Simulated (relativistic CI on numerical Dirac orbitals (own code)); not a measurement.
**Line list: Forbidden lines, Hs⁵⁴⁺**

These numbers are calculated, not measured: Dirac-Coulomb-Breit CI, separate exchange-only KLI orbitals for each configuration, a model potential for QED, unscaled Slater integrals (own radial code, finite nucleus).

Configuration list (outside the closed core [Ar] 3d10 4p6): 4s2 4d10 4f8, 4s2 4d9 4f9, 4s2 4d8 4f10, 4s2 4d10 4f7 5s, 4s2 4d10 4f6 5s2, 4s 4d10 4f9, 4s2 4d10 4f7 6s, 4d10 4f10, 4s2 4d10 4f7 7s, 4s 4d10 4f7 5s2. Levels of other configurations are missing.

| λ vac (Å) | Lower | Upper | Type | A (s⁻¹) | log gf |
| --- | --- | --- | --- | --- | --- |
| 318.41 | 4s2 4d10 4f8 5G_6 [1] | 4s2 4d10 4f8 3H_5 [16] | M1 | 1.48e+05 | -4.61 |
| 326.94 | 4s2 4d10 4f8 3P_2 [3] | 4s2 4d10 4f8 3F_2 [26] | M1 | 2.11e+05 | -4.77 |
| 334.10 | 4s2 4d10 4f8 3F_4 [2] | 4s2 4d10 4f8 3F_3 [17] | M1 | 7.77e+04 | -5.04 |
| 334.14 | 4s2 4d10 4f8 3F_4 [2] | 4s2 4d10 4f8 3H_5 [16] | M1 | 1.41e+05 | -4.58 |
| 334.92 | 4s2 4d10 4f8 5G_6 [1] | 4s2 4d10 4f8 3G_5 [13] | M1 | 1.88e+05 | -4.46 |
| 343.29 | 4s2 4d10 4f8 3P_2 [3] | 4s2 4d10 4f8 5D_3 [21] | M1 | 9.68e+04 | -4.92 |
| 363.77 | 4s2 4d10 4f8 5G_6 [1] | 4s2 4d10 4f8 3I_7 [11] | M1 | 1.55e+05 | -4.34 |
| 385.45 | 4s2 4d10 4f8 3P_2 [3] | 4s2 4d10 4f8 3F_2 [18] | M1 | 1.53e+05 | -4.77 |
| 388.44 | 4s2 4d10 4f8 7F_6 [6] | 4s2 4d10 4f8 7F_6 [37] | M1 | 7.78e+05 | -3.64 |
| 396.99 | 4s2 4d10 4f8 5D_3 [7] | 4s2 4d10 4f8 3F_2 [38] | M1 | 1.60e+05 | -4.72 |
| 400.15 | 4s2 4d10 4f8 7F_5 [5] | 4s2 4d10 4f8 3G_4 [35] | M1 | 1.99e+05 | -4.37 |
| 405.84 | 4s2 4d10 4f8 3F_4 [2] | 4s2 4d10 4f8 5D_4 [8] | M1 | 3.71e+05 | -4.08 |
| 410.77 | 4s2 4d10 4f8 5D_3 [7] | 4s2 4d10 4f8 7F_2 [36] | M1 | 5.48e+05 | -4.16 |
| 416.50 | 4s2 4d10 4f8 7F_5 [5] | 4s2 4d10 4f8 7F_4 [34] | M1 | 4.05e+05 | -4.02 |
| 442.89 | 4s2 4d10 4f8 5G_6 [1] | 4s2 4d10 4f8 7F_6 [6] | M1 | 4.18e+05 | -3.80 |
| 447.91 | 4s2 4d10 4f8 5D_3 [7] | 4s2 4d10 4f8 7F_4 [34] | M1 | 1.17e+05 | -4.50 |
| 448.40 | 4s2 4d10 4f8 3F_4 [2] | 4s2 4d10 4f8 5D_3 [7] | M1 | 3.84e+05 | -4.09 |
| 452.56 | 4s2 4d10 4f8 5G_6 [1] | 4s2 4d10 4f8 7F_5 [5] | M1 | 2.45e+05 | -4.08 |
| 485.02 | 4s2 4d10 4f8 3F_4 [2] | 4s2 4d10 4f8 7F_5 [5] | M1 | 1.05e+05 | -4.39 |
| 496.53 | 4s2 4d10 4f8 3P_2 [3] | 4s2 4d10 4f8 5D_1 [10] | M1 | 3.63e+05 | -4.40 |

Terms are leading LS components. Brackets give the number of a level in order of energy, since labels repeat. The list gives strong lines, with weight on those to low levels, among the lowest 400 of 9810 levels, so that lines to higher ones, which can be the strongest, are missing. Levels whose partners in the same complex of configurations lie outside the list can be far off, and so can their lines. Rates are taken at the computed energies, electric ones in the length gauge.

At this charge energies of transitions that change n are usually good to better than 1 %, and those within a shell (Δn = 0) to a few per cent.

LS names give the leading component of a level, which can be under half, so a name can repeat, a term be missing and a line seem to break the LS rules.

Time and hardware: the calculation behind this took 21 s (wall time) on one thread (processor not recorded).
